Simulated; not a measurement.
Ideal-gas functions of `F[SiH](Cl)[GeH2][Cl]` at 400 K and 1 bar, from a frequency run at PBE0-D4/def2-TZVP.

Molar mass 193.62 g/mol, point group C1 (symmetry number 1), electronic degeneracy 1, moments of inertia 237.552, 540.504, 606.258 u Å². Harmonic wavenumbers (cm⁻¹, unscaled): 25, 68, 113, 193, 269, 353, 416, 425, 572, 635, 727, 776, 808, 857, 908, 2154, 2165, 2238.

Use S(trans) = R[1.5 ln M + 2.5 ln T − 1.1517]; rotational temperatures θ = 24.2544 K / I; S(rot) = R[ln(√π/σ · √(T³/θAθBθC)) + 1.5]; for each mode x = 1.438777 ν̃/T, S = R[x/(eˣ − 1) − ln(1 − e⁻ˣ)] and H = RT x/(eˣ − 1); 1 cm⁻¹ = 0.0119627 kJ/mol; R = 8.31446 J/(mol·K).

Task: By hand: the entropy, in J/(mol·K).

Result: Translation 180.6. Rotation: θ = 0.1021, 0.0449, 0.04 K, giving 127.7. Vibration, mode by mode: 28.35, 20.04, 15.86, 11.51, 8.91, 6.87, 5.70, 5.55, 3.64, 3.05, 2.35, 2.04, 1.87, 1.62, 1.40, 0.03, 0.03, 0.02, in all 118.8. Electronic 0.0. Sum 427.1 J/(mol·K).

Task: By hand: H − E and G − E in kJ/mol, counted from the electronic energy.

Result: Zero-point energy ½ × 13702 × 0.0119627 = 82.0; thermal vibration 22.2; translation, rotation and pV give 4 RT = 13.3. H − E = 117.5 kJ/mol, and G − E = 117.5 − 400 × 427.1/1000 = -53.3 kJ/mol.

Vibration gives 28 % of the entropy, 64.2 J/(mol·K) of it from the modes under 150 cm⁻¹: soft modes count most, and the harmonic formula is weakest for them. The sum counts one conformer and one mirror image; others add a mixing term.

Wall times of runs on this molecule (8 atoms): PBE0-D4/def2-TZVP relaxation, 85 s; PBE0-D4/def2-TZVP vibrational analysis, 4.3 min. They ran on 4 threads (processor not recorded). The program was a development build.
